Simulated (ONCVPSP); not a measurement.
Building the ONCV potential for Gd (Z = 64) (LDA (Perdew-Wang 92), scalar-relativistic).

ONCVPSP 4.0.1 was run on this input:

```
# ATOM AND REFERENCE CONFIGURATION
# atsym  z   nc   nv     iexc    psfile
  Gd 64.00    9    4  -001012      upf
#
#   n    l    f
    1    0    2.00
    2    0    2.00
    2    1    6.00
    3    0    2.00
    3    1    6.00
    3    2   10.00
    4    0    2.00
    4    1    6.00
    4    2   10.00
    4    3    8.00
    5    0    2.00
    5    1    6.00
    6    0    2.00
#
# PSEUDOPOTENTIAL AND OPTIMIZATION
# lmax
    3
#
#   l,   rc,      ep,       ncon, nbas, qcut
    0    1.80    0.00    3    6    7.90
    1    1.75    0.00    3    6    3.90
    2    1.70    0.18    4    9    6.60
    3    0.90    0.00    5    9   16.40
#
# LOCAL POTENTIAL
# lloc, lpopt,  rc(5),   dvloc0
    4    4    0.65    0.00
#
# VANDERBILT-KLEINMAN-BYLANDER PROJECTORs
# l, nproj, debl
    0    2    2.50
    1    1    0.60
    2    1    0.80
    3    2    1.30
#
# MODEL CORE CHARGE
# icmod, fcfact, rcfact
    0    0.00    0.00
#
# LOG DERIVATIVE ANALYSIS
# epsh1, epsh2, depsh
   -3.00    5.00    0.02
#
# OUTPUT GRID
# rlmax, drl
    6.00    0.01
#
# TEST CONFIGURATIONS
# ncnf
    4
# nvcnf
#   n    l    f
    5
    4    3    7.00
    5    0    2.00
    5    1    6.00
    6    0    2.00
    5    2    1.00
#
    5
    4    3    7.00
    5    0    2.00
    5    1    6.00
    6    0    1.00
    5    2    1.00
#
    5
    4    3    7.00
    5    0    2.00
    5    1    6.00
    6    0    0.00
    5    2    1.00
#
    5
    4    3    7.00
    5    0    2.00
    5    1    6.00
    6    0    0.00
    5    2    2.00
#
```

Command:

```bash
oncvpsp.x < Gd.dat > Gd.out
```

The program printed (shortened: citation, most of the input echo, consistency checks and plot data are left out):

```
ONCVPSP  (Optimized Norm-Conservinng Vanderbilt PSeudopotential)
scalar-relativistic version 4.0.1

LXC   Exchange
LXC     Slater exchange (LDA)
LXC     [1] P. A. M. Dirac,  Math. Proc. Cambridge Philos. Soc. 26, 376 (1930)
LXC   Correlation
LXC     Perdew & Wang (LDA)

sratom123: lschfb convergence ERROR n,l,iter=   4   3   4
```

The run stopped because the all-electron bound-state solver failed for one shell.

The run took about 0.06 s on one core of a shared server CPU.
